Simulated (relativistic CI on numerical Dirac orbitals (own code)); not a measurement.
**Radial parameters of Mt⁵⁵⁺**

Method of calculation: Dirac-Coulomb-Breit CI, orbitals from a KLI potential per configuration, QED by a radiative potential, unscaled Slater integrals (own radial code, finite nucleus).

Slater integrals F^k, G^k are unscaled and averaged over j, outside the closed core [Ar] 3d10 4d10; ζ comes from projecting the Hamiltonian with its Breit term on Σ l·s of the shell.

- 4s²4p⁶4f⁸: F^2(4f,4f) = 441360, F^4(4f,4f) = 289500, F^6(4f,4f) = 212320, ζ(4f) = 81829 cm⁻¹; <r>(4f) = 0.2411, <r^2>(4f) = 0.06601 (bohr units).
- 4s²4p⁶4f⁷5s: F^2(4f,4f) = 443670, F^4(4f,4f) = 291110, F^6(4f,4f) = 213530, ζ(4f) = 82829, G^3(4f,5s) = 61930 cm⁻¹; <r>(4f) = 0.24, <r^2>(4f) = 0.06541, <r>(5s) = 0.4186, <r^2>(5s) = 0.1961 (bohr units).
- 4s²4p⁵4f⁹: ζ(4p) = 3.6867e+06, F^2(4f,4f) = 440870, F^4(4f,4f) = 289160, F^6(4f,4f) = 212060, F^2(4p,4f) = 397140, G^2(4p,4f) = 314010, G^4(4p,4f) = 230290, ζ(4f) = 81222 cm⁻¹; <r>(4p) = 0.2533, <r^2>(4p) = 0.07327, <r>(4f) = 0.2413, <r^2>(4f) = 0.06613 (bohr units).

Averages of the first 5 configurations, taken without configuration mixing, which lowers the lowest level and can move excited configurations by several eV; other configurations of the list can lie among them:

```
Configuration  Parity  States  Average energy above the lowest level (eV)
    4s²4p⁶4f⁸    even    3003                                       105.4
  4s²4p⁶4f⁷5s     odd    6864                                       647.8
    4s²4p⁵4f⁹    even   12012                                      1266.9
     4s4p⁶4f⁹     odd    4004                                      1957.5
     4p⁶4f⁹5s     odd    4004                                      4359.1
```

Timing: the run behind this needed 1.6 s of wall time on one thread (processor not recorded).
